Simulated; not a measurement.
The same substitution along the group F, Cl, Br.

Computed with an electronic-structure code on PBE0-D4/def2-TZVP structures; ΔE is electronic, products minus reactants. CCSD(T)/CBS is the MP2 limit (def2-TZVPP, def2-QZVPP) plus CCSD(T) − MP2 in def2-TZVPP, frozen cores. This one scheme is used for every species. DFT in def2-TZVPP. For Br outer-core shells are correlated without core-valence functions, which leaves a few kJ/mol of doubt a bond. Scalar relativity is left out up to krypton. Each species was taken in one conformer, which may not be the lowest.

```
                             reaction  CCSD/CBS(def2) (eV)  revPBE-D4 (eV)  RPA@PBE/def2-TZVPP (eV)  B97M-V (eV)
  `N=C(F)C=O` + NH₃ → `NC=O` + `N=CF`                -0.47           -0.56                    -0.41        -0.51
`N=C(Cl)C=O` + NH₃ → `NC=O` + `N=CCl`                -0.37           -0.44                    -0.31        -0.41
`N=C(Br)C=O` + NH₃ → `NC=O` + `N=CBr`                -0.34           -0.39                    -0.27        -0.37
```

(1) Give the CCSD(T)/CBS values in the same order. (Estimate.)

Largest T1 diagnostic: 0.016, for `NC=O`.

Results:

(1) The calculation gave: -0.46, -0.34, -0.30 eV.

Wall-clock times of runs on species here (4 to 7 atoms): revPBE-D4/def2-TZVPP single point (8 runs), 0.3 to 2.2 s each on 2 to 4 threads; CCSD(T)/def2-QZVPP single point (2 runs), 10 s to 5.7 min each on 2 threads. They ran on various AMD EPYC and Arm Neoverse processors. The hosts were shared, so the times are rough. The program was a development build.
